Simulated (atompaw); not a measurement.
# Building the PAW (atompaw) potential for As (Z = 33) (LDA (PW92), scalar-relativistic).

```json
{"Element": "As (Z = 33)", "Generator": "atompaw 4.2.0.5", "Type": "PAW", "Functional": "LDA (PW92)", "Relativity": "scalar-relativistic", "Frozen core": "[Ar]", "Valence charge": "15", "Reference configuration": "3d10 4s2 4p3", "Partial waves": "4s (bound): rc 1.45 bohr; 4s channel at 3.55 Ry: rc 1.45 bohr; 4p (bound): rc 1.95 bohr; 4p channel at 0.05 Ry: rc 1.95 bohr; 3d (bound): rc 0.85 bohr; 3d channel at -1.9 Ry: rc 0.85 bohr", "Local potential": "troulliermartins scheme with l = 3 at 0 Ry, radius 1.50 bohr", "Core correction": "smooth core density matched at 1.80 bohr", "Augmentation charge": "besselshape compensation charge, radius 1.85 bohr; PAW radius 1.95 bohr; waves and projectors: custom rrkj vanderbiltortho"}
```

(1) Estimate the cutoffs (Ry, on a coarse ladder) from which the occupation-weighted sum of valence levels, in a spherical-Bessel basis at the reference potential, stays within 10 and 1 mRy of its value at 400 Ry.

(2) Does the potential have ghost states?

(3) Is the overlap operator S = 1 + Σ q|β⟩⟨β| positive definite (Bessel basis up to 400 Ry)?

(4) Which valence shell sets the plane-wave cutoff?

Answers

(1) 230 Ry and over 300 Ry.

(2) No extra level below or beside the all-electron valence levels (s, p, d, f tested). The logarithmic derivative shows an extra or strongly shifted pseudo pole above the reference energy (s near 0.74 Ry).

(3) Yes: its lowest eigenvalue is 0.54 (s channel).

(4) 3d: its level needs 230 Ry to come within 1 mRy, against 21 Ry for 4s.

Time and hardware: the atompaw run behind this took 5.5 s on one thread (processor not recorded).
